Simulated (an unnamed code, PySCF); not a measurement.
Al(H)2(OH)(HOMe) (CH₇AlO₂), SMILES CO.[OH][AlH2] (of its parts, which are bonded in the computed structure), neutral, multiplicity 1. Atoms are numbered in the order given.

```xyz
11

Al    -1.0123    -0.0810    -0.4178
H     -2.1763    -0.4173     0.6213
H     -1.0475    -0.7342    -1.8758
O     -0.2583     1.4824    -0.2501
H     -0.6849     2.2090     0.2119
C      1.7448    -0.5221     0.8180
O      0.5823    -1.1101     0.2036
H      2.0032    -1.0722     1.7350
H      1.4700     0.5162     1.0356
H      2.5901    -0.5268     0.1143
H      0.8016    -1.8932    -0.3199
```

Geometry: B3LYP-D3(BJ)/def2-SVP. The structure was generated by enumeration; whether it is a known compound was not checked.

Two levels are set side by side: PBE-D3(BJ)/def2-SVP (unnamed code) and B3LYP-D3(BJ)/def2-SVP (unnamed code). Each level has its own optimised geometry; the coordinates shown are those of the second. Frequencies come from the Hessian of PySCF at each geometry. Differences are taken from unrounded values.

| quantity | B3LYP-D3(BJ) |
|---|---|
| mean bond length (Å) | 1.360 |
| bond Al1–O4 (Å) | 1.744 |
| bond Al1–O7 (Å) | 1.997 |
| bond C6–O7 (Å) | 1.440 |
| bond Al1–H2 (Å) | 1.596 |
| bond Al1–H3 (Å) | 1.598 |
| bond O4–H5 (Å) | 0.961 |
| bond C6–H8 (Å) | 1.100 |
| bond C6–H9 (Å) | 1.096 |
| bond C6–H10 (Å) | 1.100 |
| bond O7–H11 (Å) | 0.967 |
| highest harmonic wavenumber (cm⁻¹) | 3920 |
| mean harmonic wavenumber (cm⁻¹) | 1317 |
| zero-point energy (kcal/mol) | 50.82 |

Task: What does PBE-D3(BJ) give, and how far is it from B3LYP-D3(BJ)? (The exact figures need the calculation; the answer reports its results.)

Result: 
| quantity | PBE-D3(BJ) | PBE-D3(BJ) minus B3LYP-D3(BJ) |
|---|---|---|
| mean bond length (Å) | 1.371 | 0.011 |
| bond Al1–O4 (Å) | 1.758 | 0.014 |
| bond Al1–O7 (Å) | 2.018 | 0.021 |
| bond C6–O7 (Å) | 1.445 | 0.005 |
| bond Al1–H2 (Å) | 1.610 | 0.014 |
| bond Al1–H3 (Å) | 1.613 | 0.014 |
| bond O4–H5 (Å) | 0.970 | 0.009 |
| bond C6–H8 (Å) | 1.108 | 0.008 |
| bond C6–H9 (Å) | 1.106 | 0.010 |
| bond C6–H10 (Å) | 1.108 | 0.008 |
| bond O7–H11 (Å) | 0.975 | 0.008 |
| highest harmonic wavenumber (cm⁻¹) | 3811 | -109 |
| mean harmonic wavenumber (cm⁻¹) | 1280 | -36 |
| zero-point energy (kcal/mol) | 49.42 | -1.40 |

GGA bonds tend to be longer and softer than those of functionals with exact exchange. Differences between two approximate levels are no errors against the true value.
